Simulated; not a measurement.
`O=C(S)[NH][GeH3]` + dimethylamine → `C[N](C)[GeH3]` + `NC(=O)S`  (ligand exchange at a Ge–N bond)

Computed with an electronic-structure code on PBE0-D4/def2-TZVP structures; ΔE is electronic, products minus reactants. CCSD(T)/CBS is the MP2 limit (def2-TZVPP, def2-QZVPP) plus CCSD(T) − MP2 in def2-TZVPP, frozen cores. DFT in def2-TZVPP. B3LYP here is the variant with VWN-RPA as its local correlation; programs differ in this. HSE06 is defined as in plane-wave codes. For Ge outer-core shells are correlated without core-valence functions, which leaves a few kJ/mol of doubt a bond. Scalar relativity is left out up to krypton. One conformer a species, not always the lowest.

`O=C(S)[NH][GeH3]`:

```xyz
10

O     0.765    1.204    0.902
C     0.074    1.067   -0.080
S    -0.461    2.445   -1.101
N    -0.367   -0.133   -0.513
Ge    0.117   -1.651    0.460
H     0.171    3.349   -0.340
H    -0.940   -0.169   -1.340
H     1.640   -1.787    0.448
H    -0.556   -2.792   -0.316
H    -0.443   -1.533    1.879
```

`CNC`:

```xyz
10

C     0.937    0.214    0.733
N     0.375    0.107   -0.594
C    -0.982   -0.388   -0.588
H     1.938    0.645    0.681
H     1.030   -0.785    1.170
H     0.333    0.822    1.429
H     0.410    1.007   -1.054
H    -0.991   -1.419   -0.222
H    -1.380   -0.397   -1.605
H    -1.670    0.193    0.049
```

`C[N](C)[GeH3]`:

Z-matrix (Å, degrees):
```
C
N 1 1.443
H 1 1.104 2 113.6
H 1 1.097 2 109.9 3 -120.1
H 1 1.093 2 110.5 3 121.5
C 2 1.443 1 112.5 3 61.1
Ge 2 1.840 1 116.7 3 -77.9
H 6 1.093 2 110.5 1 177.5
H 6 1.097 2 109.9 1 59.0
H 6 1.104 2 113.6 1 -61.1
H 7 1.536 2 107.0 1 -171.4
H 7 1.550 2 112.8 1 68.6
H 7 1.536 2 107.0 1 -51.4
```

`NC(=O)S`:

Z-matrix (Å, degrees):
```
N
C 1 1.357
H 1 1.003 2 121.6
H 1 1.007 2 115.9 3 155.6
O 2 1.202 1 124.3 3 -164.2
S 2 1.794 1 116.6 3 17.0
H 6 1.343 2 98.6 1 5.4
```

Q: Is it downhill or uphill in electronic energy at CCSD(T)/CBS, and by how much? (Estimate.)

A: the program gave: Uphill: ΔE = +27.2 kJ/mol.

Q: What do these levels give: LDA (SPW92), ωB97M-V, B3LYP, HSE06, CAM-B3LYP, LC-ωPBE? (An estimate is asked.)

A: The calculation gave: LDA (SPW92) 22.3, ωB97M-V 27.6, B3LYP 29.0, HSE06 27.8, CAM-B3LYP 29.2, LC-ωPBE 28.7 kJ/mol.

Largest T1 diagnostic among the species: 0.015.

At CCSD(T), def2-SVP lies +5.9 kJ/mol from the extrapolated value and def2-TZVPP +2.0 kJ/mol. Leaving LDA and LC-ωPBE aside and taking each functional with its dispersion term where it has one, the values, not all of them listed here, spread over 5.2 kJ/mol, from revPBE-D4 to BHLYP-D4. LDA lies −3.9 kJ/mol from PBE without D4.

Wall-clock times of runs on species here (7 to 13 atoms): revPBE-D4/def2-TZVPP single point (4 runs), 1.4 to 3.8 s each; PBE0-D4/def2-TZVPP single point (4 runs), 1.8 to 4.1 s each; LC-wPBE/def2-TZVPP single point (3 runs), 1.8 to 4 s each; wB97M-V/def2-TZVPP single point (4 runs), 6 to 15 s each; PBE0-D4/def2-TZVP relaxation (4 runs), 12 to 35 s each; CCSD(T)/def2-TZVPP single point (4 runs), 26 s to 5 min each. They ran on 2 to 4 threads of Arm Neoverse V1 or Arm Neoverse V2 (where recorded). Some hosts were shared with other jobs. The program was a development build.
